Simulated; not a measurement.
Results at the PBE0-D4/def2-TZVP geometry: size of the dipole moment (ωB97M-V/def2-TZVPP) 0.36 D; HOMO–LUMO gap (B3LYP/def2-TZVPP) 3.38 eV; HOMO–LUMO gap (PBE/def2-TZVPP) 2.02 eV.

Each molecule was computed in one conformer, which needn't be the lowest.

Task: Which molecule gave them?
A. `N=C1N[SiH2]O1`
B. `[SiH3]C1[SiH2]N[SiH2]1`
C. `C[Si](O)([AlH2])[AlH2]`
D. `FC(S)=[Se]`

Result: C. The others give `FC(S)=[Se]`: 2.47, 4.10, 2.62; `[SiH3]C1[SiH2]N[SiH2]1`: 1.32, 6.69, 4.96; `N=C1N[SiH2]O1`: 3.11, 6.19, 4.52.

B3LYP here is the variant with VWN-RPA as its local correlation; programs differ in this.

Wall-clock times of runs on species here: PBE0-D4/def2-TZVP vibrational analysis (2 runs), 2.2 to 2.9 min each. They ran on 2 threads of Arm Neoverse N1 or Arm Neoverse V1. Shared hosts; development build.
